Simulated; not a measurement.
The same redistribution along the group B, Al, In.

Program: an electronic-structure code. Geometries: PBE0-D4/def2-TZVP. ΔE: electronic, gas phase. CBS: MP2 limit from def2 TZ/QZ plus the TZ coupled-cluster correction, frozen cores. This one scheme is used for every species. Functionals use def2-TZVPP. def2 core potentials past Kr. For Ge, In, Se outer-core shells are correlated without core-valence functions, which leaves a few kJ/mol of doubt a bond. Scalar relativity is left out up to krypton. Each species was taken in one conformer, which may not be the lowest.

| reaction | CCSD(T)/CBS(def2) (kJ/mol) |
| --- | --- |
| `FB(F)Cl` + `[CH3][GeH]([Cl])[SeH]` → `FB(Cl)[SeH]` + `[CH3][GeH]([F])[Cl]` | ? |
| `[F][Al]([F])[Cl]` + `[CH3][GeH]([Cl])[SeH]` → `[F][Al]([Cl])[SeH]` + `[CH3][GeH]([F])[Cl]` | 53 |
| `[F][In]([F])[Cl]` + `[CH3][GeH]([Cl])[SeH]` → `[F][In]([Cl])[SeH]` + `[CH3][GeH]([F])[Cl]` | -78 |

Task: Fill in the missing values. (Best estimate.)

Result: The calculation gave: `FB(F)Cl` + `[CH3][GeH]([Cl])[SeH]` → `FB(Cl)[SeH]` + `[CH3][GeH]([F])[Cl]`: +75.2 kJ/mol.

Largest T1 diagnostic: 0.016, for `[F][In]([F])[Cl]`.

Wall times of runs on species here (4 to 9 atoms): PBE0-D4/def2-TZVPP single point (8 runs), 1.1 to 4.2 s each; PBE0-D4/def2-TZVP vibrational analysis (8 runs), 12 s to 2.9 min each. They ran on 2 to 4 threads of AMD EPYC 7R13 or Arm Neoverse V1 (where recorded). Some hosts were shared with other jobs. The program was a development build.
